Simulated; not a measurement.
Consider the formal exchange of groups at the Si–C bond: `C[Si](C)(F)F` + `C#N` → `C[Si](F)(F)C#N` + CH₄.

Program: an electronic-structure code. Geometries: PBE0-D4/def2-TZVP. ΔE: electronic, gas phase. CBS: MP2 limit from def2 TZ/QZ plus the TZ coupled-cluster correction, frozen cores. This one scheme is used for every species. Functionals use def2-TZVPP.

```tsv
species	CAM-B3LYP energy (Eh)
`C[Si](C)(F)F`	-569.22732
`C#N`	-93.41674
`C[Si](F)(F)C#N`	-622.15142
CH₄	-40.50483
```

(1) Work out ΔE.

Largest T1 diagnostic among the species: 0.014.

Results:

(1) ΔE = (-622.15142) + (-40.50483) − (-569.22732) − (-93.41674) = -0.01219 Eh = -0.33 eV. CCSD(T)/CBS gives -0.32 eV.

Leaving LDA and LC-ωPBE aside and taking each functional with its dispersion term where it has one, the values, not all of them listed here, spread over 0.07 eV, from B97M-V to PBE0-D4. LDA lies +0.06 eV from PBE without D4.

Wall-clock times of runs on species here: CCSD(T)/def2-TZVPP single point (4 runs), 0.55 s to 2.7 min each. They ran on 2 to 4 threads of Arm Neoverse V2 (where recorded). Some shared hosts; development build.
